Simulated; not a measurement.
Reactions of `CC=C(C)C`.

Gas-phase electronic energies from the program, PBE0-D4/def2-TZVP geometries. CBS: MP2 limit from def2 TZ/QZ plus the TZ coupled-cluster correction, frozen cores. This one scheme is used for every species, atoms too. Double bonds are as drawn, so ΔE can hold a change between cis and trans. Functionals use def2-TZVPP. B3LYP here is the variant with VWN-RPA as its local correlation; programs differ in this. No spin–orbit coupling; open shells (•) take unrestricted orbitals. Spin–orbit coupling would lower the free atoms: a little for C. def2 core potentials past Kr. For Br, In outer-core shells are correlated without core-valence functions, so the limit isn't a true one: a few kJ/mol of doubt a bond, and 10 to 20 or more in all where bonds break to atoms. Scalar relativity is left out up to krypton. Each species was taken in one conformer, which may not be the lowest.

```csv
reaction,ωB97X-V (kJ/mol),B3LYP-D4 (kJ/mol),CCSD(T)/CBS(def2) (kJ/mol)
`CC=C(C)C` + `[NH2][Al]([NH2])[OH]` → `C[O][Al]([NH2])[NH2]` + `C=C(C)C`,59,57,66
`CC=C(C)C` + `[NH2][InH][OH]` → `[CH3][In]([NH2])[OH]` + `C=C(C)C`,-19,-21,-27
`CC=C(C)C` + H–F → `C/C=C(/C)F` + CH₄,6,6,24
`CC=C(C)C` → `C=C(C)CC`,6,8,5
`CC=C(C)C` → `C1CCCC1`,-55,-29,-44
`CC=C(C)C` → `C[C@H]1C[C@@H]1C`,20,43,35
`CC=C(C)C` → `CC1CCC1`,21,47,33
`CC=C(C)C` → 5 C• + 10 H•,6082,6095,6077
`CC=C(C)C` → `CC1(C)CC1`,17,41,30
`CC=C(C)C` + HBr → `C/C=C(\C)Br` + CH₄,6,2,5
```

Largest T1 diagnostic: 0.016, for `[NH2][InH][OH]`.

Wall times of runs on species here (2 to 15 atoms): PBE0-D4/def2-TZVPP single point (16 runs), 0.15 to 5.5 s each on 2 to 4 threads; CCSD(T)/def2-TZVPP single point (16 runs), 0.25 s to 20 min each on 2 to 4 threads, plus one NVIDIA H100 GPU for 2 of the runs. They ran on various AMD EPYC, Arm Neoverse and Intel Xeon processors (where recorded). Some hosts and some GPUs were shared, and the program was a development build.
